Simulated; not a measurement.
## Ligand exchange: KBr + SiH2(CH3)(OH) → KOH + SiH2(CH3)Br

Species: KBr, singlet; SiH2(CH3)(OH), singlet; KOH `[OH][K]`, singlet; SiH2(CH3)Br, singlet. The partners trade Br for OH: K–Br and Si–OH bonds give way to K–OH and Si–Br.

Shapes, held fixed at every level: PBE0-D4/def2-TZVP. Flexible molecules stand in one conformer, not always the lowest. Programs: an electronic-structure code. The zero-point and thermal change to 298 K, harmonic and unscaled (PBE0-D4/def2-TZVP), is -3.4 kJ/mol.

| level | kind | ΔH(298 K) (kJ/mol) | less CCSD(T)/def2-TZVPP | core time (sum over the molecules) |
| --- | --- | --- | --- | --- |
| HF/def2-SVP | Hartree–Fock | +213.2 | +40.9 | – |
| PBE-D4/def2-TZVPP | GGA | +148.3 | -24.0 | 15 s |
| BHLYP-D4/def2-TZVPP | global hybrid | +182.5 | +10.2 | 22 s |
| r2SCAN0-D4/def2-TZVPP | global hybrid | +175.9 | +3.6 | 23 s |
| wB97X-V/def2-TZVPP | range-separated hybrid | +168.9 | -3.4 | 41 s |
| MP2/def2-SVP | perturbation theory | +178.4 | +6.1 | – |
| CCSD(T)/def2-TZVPP | coupled cluster or CI | +172.3 | 0.0 | 2.8 min |

The highest level, CCSD(T)/def2-TZVPP, gives ΔH(298 K) = +172.3 kJ/mol; the levels span +148.3 to +213.2. The column of differences is taken from that level and isn't an error. No measured value is set beside it here. Relativity is left out for Br unless named. Correlated rows may include outer-core shells of Br, K, which these sets cover unevenly. Core time is wall time times threads, on shared x86 and Arm servers, and rough.

Cost: 28 timed runs behind this (inputs of 2 to 9 atoms) took 0.45 s to 2.1 min of wall time each (median 3.1 s), on 2 threads (processor not recorded). For example: CCSD(T)/def2-SVP single point (4 runs), 0.45 to 4.7 s each; PBE0-D4/def2-TZVP vibrational analysis (4 runs), 11 s to 2.1 min each. Each time covers all that its run computed. The program was a development build.
